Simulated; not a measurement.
All-electron atom: Po3+ in [Hg] 6p1. Method: Dirac Kohn-Sham, PBE, spin-unpolarised, spherical densities, point nucleus; open shells are shared between the two j in proportion to 2j + 1; computed with a radial shooting solver on a logarithmic mesh with Libxc functionals.

Spin-orbit splittings of the eigenvalues, e(l+1/2) - e(l-1/2), with zeta = 2 splitting/(2l+1) and mean radii in bohr:

shell  occ.  splitting (eV)  zeta (eV)  <r> j=l-1/2  <r> j=l+1/2
2p        6            2457       1638      0.05291      0.06208
3p        6           552.1      368.0       0.1587       0.1754
3d       10           116.5      46.61       0.1521       0.1571
4p        6           137.0      91.31       0.3704       0.4052
4d       10           25.55      10.22       0.4079       0.4189
4f       14           5.979      1.708       0.4261       0.4321
5p        6           27.16      18.11       0.8591       0.9461
5d       10           3.491      1.396        1.142        1.179
5f        0         0.06772    0.01935        3.187        3.221
6p        1           3.648      2.432        2.208        2.429
6d        0          0.3565     0.1426        3.378        3.452

Timing: the calculation behind this needed 0.24 s (wall time) on one thread (processor not recorded).
